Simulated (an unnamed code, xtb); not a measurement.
Molecule: TaF2, charge 0, multiplicity 4. SMILES: [F][Ta][F]

Atoms: Ta1, F2, F3. Bonds: Ta1-F2, Ta1-F3.

Optimised bond lengths (Å) and angles (degrees) at several levels: GFN1-xTB with xtb; PBE/def2-TZVP with the unnamed code; B3LYP-D3(BJ)/def2-TZVP with the unnamed code. The B3LYP-D3(BJ) run started from a practically linear GFN2-xTB geometry. The GFN1-xTB and PBE runs started from the B3LYP-D3(BJ) geometry made exactly linear, so their angle is held by symmetry and is no independent evidence that the linear form is a minimum.

```json
[
 {"coordinate": "Ta1-F2", "GFN1-xTB": "1.775", "PBE/def2-TZVP": "1.891", "B3LYP-D3(BJ)/def2-TZVP": "1.892"},
 {"coordinate": "F2-Ta1-F3", "GFN1-xTB": "180.0", "PBE/def2-TZVP": "180.0", "B3LYP-D3(BJ)/def2-TZVP": "180.0"}
]
```
